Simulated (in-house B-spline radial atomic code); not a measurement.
Checks on a self-consistent run for the mendelevium ion Md²⁺, [Xe] 4f14 5d10 (5f5/2)5 (5f7/2)8 6s2 (6p1/2)2 (6p3/2)3 (8d5/2)1. All numbers are computed (Dirac-Hartree-Fock, average of the jj configuration; Fermi nucleus of rms radius 5.89206 fm) with an all-electron radial atomic-structure program (B-spline basis), not measured.

```tsv
orbital	q	ε (Eh)	<1/r>	<r²>	small-component weight
1s1/2	2	-5391.01399	146.357	0.000198891	0.15893
2s1/2	2	-1052.83542	37.8739	0.00287995	0.038222
2p1/2	2	-1017.92659	37.8891	0.00193987	0.038463
2p3/2	4	-791.39278	25.4031	0.00309196	0.031132
3s1/2	2	-277.50534	13.6085	0.0187126	0.013303
3p1/2	2	-261.48564	13.5229	0.0166506	0.013281
3p3/2	4	-207.56605	10.2164	0.0226369	0.011136
3d3/2	4	-182.89435	10.0989	0.0168266	0.010992
3d5/2	6	-172.69346	9.50213	0.0183917	0.010486
4s1/2	2	-76.80786	5.82175	0.0851689	0.0049774
4p1/2	2	-69.31694	5.71449	0.0839884	0.0048813
4p3/2	4	-54.44796	4.61375	0.108692	0.0041067
4d3/2	4	-42.69704	4.43433	0.105678	0.0038734
4d5/2	6	-40.06021	4.22414	0.113231	0.0036854
4f5/2	6	-24.57143	3.97595	0.102046	0.0033174
4f7/2	8	-23.85521	3.89968	0.105301	0.003243
5s1/2	2	-19.01347	2.6126	0.35193	0.0016883
5p1/2	2	-15.82625	2.5017	0.374929	0.0015874
5p3/2	4	-12.00044	2.08561	0.485428	0.0012934
5d3/2	4	-7.25079	1.86513	0.587214	0.0010723
5d5/2	6	-6.71718	1.7793	0.633691	0.0010018
5f5/2	5	-1.44244	1.29098	1.26734	0.00056513
5f7/2	8	-1.36505	1.25182	1.34908	0.00053462
6s1/2	2	-3.58147	1.08894	1.7233	0.00041234
6p1/2	2	-2.55510	0.979984	2.08893	0.0003414
6p3/2	3	-1.91447	0.800153	2.92271	0.00024086
8d5/2	1	-0.19518	0.12708	127.944	1.0927e-05
```

Electron-electron repulsion V_ee = 12543.0427 hartree.

Q: What total energy follows from the eigenvalues?

A: The eigenvalues count the repulsion twice, so E = Σqε - V_ee = -23247.900 - 12543.043 = -35790.943 hartree; the run printed -35790.943.

Q: Does the Dirac virial theorem hold?

A: For a point nucleus E = -2c²Σq·w, with w the small-component weight. Here Σq·w = 0.95132 and c = 137.0360, so the ratio E/(-2c²Σq·w) is 1.001725; the finite nucleus accounts for the departure from 1.

Q: What diamagnetic shielding (Lamb formula) and susceptibility (Langevin formula) do the radii give?

A: σ = (α²/3)Σq<1/r> = 937.895/(3·137.036²) = 16648 ppm, and χ = -0.79199×10⁻⁶·Σq<r²> = -138.4×10⁻⁶ cm³/mol with Σq<r²> = 174.7 bohr². Both are non-relativistic formulas without the paramagnetism of open shells; for so heavy an element the full relativistic shielding is larger by tens of per cent and can be twice as large.

Time and hardware: the run behind this took 2.4 s of wall time on one thread (processor not recorded).
